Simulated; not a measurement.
`[CH3][In]([NH2])[GeH3]` + CH₃OH → `C[O][In]([CH3])[NH2]` + GeH₄ at 400 K and 1 bar (cleavage of the In–Ge bond).

Isolated molecules relaxed with PBE0-D4/def2-TZVP; ΔE leaves out vibrations. CCSD(T)/CBS adds triple-zeta CCSD(T) − MP2 to the extrapolated MP2 energy (def2 sets, frozen cores). This one scheme is used for every species. def2 core potentials past Kr. For Ge, In outer-core shells are correlated without core-valence functions, which leaves a few kJ/mol of doubt a bond. Scalar relativity is left out up to krypton. Each species was taken in one conformer, which may not be the lowest.

```
                 species  CCSD(T)/CBS energy (Eh)  H − E (kJ/mol)  S (J/(mol·K))
`[CH3][In]([NH2])[GeH3]`              -2363.51063           260.9          470.9
                   CH₃OH               -115.61712           151.2          252.6
  `C[O][In]([CH3])[NH2]`               -400.62362           308.9          464.8
                    GeH₄              -2078.49493            93.6          231.8
```

H − E and S are ideal-gas, rigid-rotor, harmonic terms from PBE0-D4/def2-TZVP, for one conformer and one mirror image of each species. 1 Eh = 2625.50 kJ/mol, R = 8.31446 J/(mol·K).

By hand: ΔE, ΔH, ΔS and ΔG.

ΔE = (-400.62362) + (-2078.49493) − (-2363.51063) − (-115.61712) = 0.00920 Eh = 24.2 kJ/mol. Δ(H − E) = 308.9 + 93.6 − 260.9 − 151.2 = -9.6, so ΔH = 14.6 kJ/mol. ΔS = 464.8 + 231.8 − 470.9 − 252.6 = -26.9 J/(mol·K). ΔG = 14.6 − 400 × (-26.9)/1000 = 25.4 kJ/mol.

By hand: the equilibrium constant, and the temperature at which ΔG would vanish if ΔH and ΔS stayed fixed.

log₁₀ K = −ΔG/(RT ln 10) = -3.3. ΔH and −TΔS have one sign here, so there is no such temperature.

TΔS isn't small against ΔH here. A doubt of 5 kJ/mol in ΔE shifts log₁₀ K by 0.7 here. Other conformers and mirror images would add mixing entropy, several J/(mol·K) or more a flexible species. Modes under 60 cm⁻¹, often nearly free rotors, make the harmonic entropy too high. These are equilibria of isolated gas molecules and say nothing of rates. Largest T1 diagnostic: 0.015 (customary marks: 0.02 for closed shells, 0.045 for open ones).

Wall times of runs on species here (5 to 13 atoms): PBE0-D4/def2-TZVP relaxation (4 runs), 2.5 to 78 s each on 2 threads, plus one NVIDIA H100 GPU for 2 of the runs; PBE0-D4/def2-TZVP vibrational analysis (4 runs), 17 s to 2.6 min each on 2 threads, plus one NVIDIA H100 GPU for 2 of the runs. The processor was AMD EPYC 7R13 (where recorded). Some hosts and some GPUs were shared, so the times are rough. The program was a development build.
